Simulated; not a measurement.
`O=C=[N][Sn]([F])([F])[N]=C=O`, relaxed with RKS PBE-D4/def2-SVP in the Gaussian-basis code of the program from a rough embedded geometry. The force threshold is 0.03 eV/Å; the program also tests the step.

Charge 0, multiplicity 1. Sn takes the def2 core potential.

Start:

```xyz
9

O     2.866    0.913   -0.012
C     2.055   -0.004   -0.406
N     1.262   -0.955   -0.788
Sn   -0.689   -0.668   -0.797
F    -1.619   -2.311   -1.395
F    -1.241    0.822   -1.910
N    -1.327   -0.281    1.164
C    -0.864    0.728    1.756
O    -0.443    1.755    2.387
```

| step | energy (eV) | largest force (eV/Å) | largest move (Å) |
| --- | --- | --- | --- |
| 1 | -20388.2044 | 6.564 | 0.000 |
| 2 | -20389.3377 | 1.962 | 0.192 |
| 3 | -20389.4027 | 0.574 | 0.051 |
| 4 | -20389.4225 | 0.237 | 0.102 |
| 5 | -20389.4355 | 0.699 | 0.195 |
| 6 | -20389.4505 | 0.104 | 0.150 |
| 7 | -20389.4523 | 0.039 | 0.034 |
| 8 | -20389.4524 | 0.017 | 0.020 |
| 9 | -20389.4526 | 0.057 | 0.036 |
| 10 | -20389.4529 | 0.141 | 0.060 |
| 11 | -20389.4532 | 0.104 | 0.013 |
| 12 | -20389.4542 | 0.142 | 0.084 |
| 13 | -20389.4547 | 0.189 | 0.055 |
| 14 | -20389.4552 | 0.164 | 0.036 |
| 15 | -20389.4561 | 0.202 | 0.101 |
| 16 | -20389.4571 | 0.218 | 0.050 |
| 17 | -20389.4588 | 0.005 | 0.052 |
| 18 | -20389.4588 | 0.455 | 0.158 |
| 19 | -20389.4611 | 0.065 | 0.019 |
| 20 | -20389.4624 | 0.017 | 0.065 |
| 21 (rejected) | -20389.4579 | 0.786 | 0.196 |
| 22 | -20389.4641 | 0.142 | 0.095 |
| 23 | -20389.4644 | 0.362 | 0.100 |
| 24 | -20389.4665 | 0.180 | 0.026 |
| 25 | -20389.4689 | 0.008 | 0.083 |

End:

```xyz
9

O     3.490    0.300   -1.223
C     2.477   -0.231   -0.946
N     1.483   -0.880   -0.632
Sn   -0.484   -0.477   -0.504
F    -1.436   -2.020   -1.167
F    -0.960    1.038   -1.618
N    -1.050   -0.164    1.403
C    -1.532    0.792    2.007
O    -1.987    1.643    2.679
```

Hardware: 8 threads of an Arm Neoverse V2 on a shared host. Wall time 23 s, peak host memory 0.23 GiB.
